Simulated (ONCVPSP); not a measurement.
thorium: variants of one ONCV potential

Base potential:

ONCVPSP 4.0.1 input, shortened (lines: element, Z, core and valence counts, functional; n l f; lmax; l rc ep ncon nbas qcut; lloc lpopt rc5 dvloc0; l nproj debl; icmod fcfact rcfact), PBE, scalar-relativistic:

```
  Th 90.00   13    5        4      upf
    1    0    2.00
    2    0    2.00
    2    1    6.00
    3    0    2.00
    3    1    6.00
    3    2   10.00
    4    0    2.00
    4    1    6.00
    4    2   10.00
    4    3   14.00
    5    0    2.00
    5    1    6.00
    5    2   10.00
    6    0    2.00
    6    1    6.00
    6    2    2.00
    7    0    1.75
    7    1    0.25
    3
    0    2.25    0.00    3    6    5.70
    1    3.35    0.00    5    9    3.20
    2    3.40    0.00    4    9    4.50
    3    3.40    0.11    5    9    3.70
    4    5    2.15    0.00
    0    2    3.30
    1    3    0.40
    2    3    0.90
    3    2    2.20
    3    3.50    1.75
```

In the f channel the program set the typed energies aside and used -0.152, 2.048 Ha.

All-electron outer shells of the reference configuration (PBE, scalar-relativistic, ld1.x):

| shell | level (eV) | outermost node (bohr) | outermost maximum (bohr) |
| --- | --- | --- | --- |
| 5d | -91.24 | 0.44 | 0.83 |
| 6s | -46.23 | 0.81 | 1.42 |
| 6p | -23.67 | 0.93 | 1.67 |
| 7s | -4.63 | 1.82 | 3.49 |
| 6d | -3.36 | 1.12 | 2.43 |
| 7p | -1.42 | 2.27 | 4.89 |

Cutoffs, loose and tight: the cutoffs (Ha) at which the residual kinetic energy of the hardest occupied pseudo-wave falls to 1 and 0.1 mHa per electron. They do not see the model core or the augmentation charge, which bear on the density cutoff. Test errors are all-electron minus pseudo excitation energies from the reference, over the configurations 6s2 6p6 6d2 7s2 7p0; 6s2 6p6 6d2 7s1 7p0; 6s2 6p6 6d2 7s0 7p0; 6s2 6p6 6d2 7s1 7p1. A dash means not determined; rows that change the core or the reference have their own tests.

For the base: The cutoffs count occupied waves only; projector 2 of the f channel, the hardest unoccupied one, needs 37 Ha at the loose tolerance.

| change | outcome | cutoff, loose | cutoff, tight | bound ghosts | GHOST(+) flags above zero | largest test error (meV) |
| --- | --- | --- | --- | --- | --- | --- |
| base | generated, projector energies reset by the program | 11 Ha | 13 Ha | none | s | -47 |
| f: rc 3.18 | generated, projector energies reset by the program | 11 Ha | 13 Ha | none | s | -47 |
| local potential polynomial inside 1.65 bohr (lpopt 5, dvloc0 2 Ha) | generated, projector energies reset by the program | 11 Ha | 13 Ha | none | s, p | -47 |
| local potential polynomial inside 2.15 bohr (lpopt 5, dvloc0 -2 Ha) | generated, projector energies reset by the program | 11 Ha | 13 Ha | none | s, p, f | -47 |

(1) What comes out with this change to the base: fully relativistic?

(2) What comes out with this change to the base: functional PBEsol?

## Answers

(1) outcome: generated, projector energies reset by the program; cutoff, loose: 11 Ha; cutoff, tight: 13 Ha; bound ghosts: none; GHOST(+) flags above zero: s; largest test error (meV): -41.

(2) outcome: generated, projector energies reset by the program; cutoff, loose: 11 Ha; cutoff, tight: 13 Ha; bound ghosts: none; GHOST(+) flags above zero: s; largest test error (meV): -19.

Timing: 5 timed runs behind this took 8.3 to 14 s of wall time each (median 8.6 s), on one thread (processor not recorded).
